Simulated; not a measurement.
Program: an electronic-structure code. Geometries: PBE0-D4/def2-TZVP. ΔE: electronic, gas phase. CCSD(T)/CBS adds triple-zeta CCSD(T) − MP2 to the extrapolated MP2 energy (def2 sets, frozen cores). This one scheme is used for every species. Functionals use def2-TZVPP. Scalar relativity is left out up to krypton.

Reaction (hydrogenolysis of a C–Cl bond): `Cl[CH]1C[O][Zn]1` + H₂ → `C1[CH2][Zn][O]1` + HCl

CCSD(T)/CBS gives -83.6 kJ/mol.

Another level gave -83.2 kJ/mol. Which?
A. PBE-D4/def2-TZVPP
B. BLYP/def2-TZVPP
C. r2SCAN0/def2-TZVPP
D. CCSD/def2-TZVPP

C. r2SCAN0 -83.2, BLYP -75.9, CCSD/def2-TZVPP -93.6, PBE-D4 -67.3 kJ/mol.

What do rigid-rotor, harmonic-oscillator terms from PBE0-D4/def2-TZVP frequencies (298.15 K, 1 bar) make of the CCSD(T)/CBS value? (Best estimate.)

The program gave: ΔZPE = +13.9 kJ/mol, ΔH = -72.1 kJ/mol, ΔS = 28 J/(mol·K), ΔG = -80.4 kJ/mol.

Largest T1 diagnostic among the species: 0.020, so the coupled-cluster value is less sure than usual.

From BLYP to BHLYP (50 % exact exchange), in def2-TZVPP and without D4, ΔE moves by −17.8 kJ/mol. At CCSD(T), def2-SVP lies −4.0 kJ/mol from the extrapolated value and def2-TZVPP −3.2 kJ/mol.

CCSD(T)/CBS has its own doubt, a few kJ/mol, so smaller differences from it don't rank the levels.

Wall-clock times of runs on species here (2 to 8 atoms): CCSD(T)/def2-SVP single point (2 runs), 0.1 s each on 2 threads; PBE0-D4/def2-TZVP vibrational analysis (4 runs), 0.15 s to 2.6 min each on 2 to 4 threads. They ran on AMD EPYC 9R45 or Intel Xeon Platinum 8375C (where recorded). Some hosts were shared, and the program was a development build.
